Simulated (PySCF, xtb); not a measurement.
B(F)2(OH)(HOMe) (CH₅BF₂O₂), SMILES CO.OB(F)F (of its parts, which are bonded in the computed structure), neutral, multiplicity 1.

Geometry optimised at PBE-D3(BJ)/def2-SVP. The structure was generated by enumeration; whether it is a known compound was not checked. One conformer was computed; it need not be the lowest.

Calculation: IEF-PCM-B3LYP/def2-SVP (PySCF 2.14.0).

The values are the electrostatic part of the solvation free energy, E(continuum) − E(gas) at the gas-phase geometry, in a cavity of scaled van der Waals radii (PySCF's table); cavitation and dispersion terms are not included. In vacuum the orbital gap is 9.28 eV. The dipole moment in vacuum is 3.79 D.

Computed values in water (ε = 78.36), chloroform (ε = 4.71), diethylether (ε = 4.24):
```csv
solvent,ε,ΔG(elec) (kcal/mol),dipole (D),gap (eV)
water,78.36,-10.0,4.35,9.97
chloroform,4.71,-7.2,4.20,9.82
diethylether,4.24,-6.9,4.18,9.81
```

For comparison, GFN2-xTB/ALPB(water) (xtb, at the GFN2-xTB geometry, all terms of that model) gives -12.1 kcal/mol.
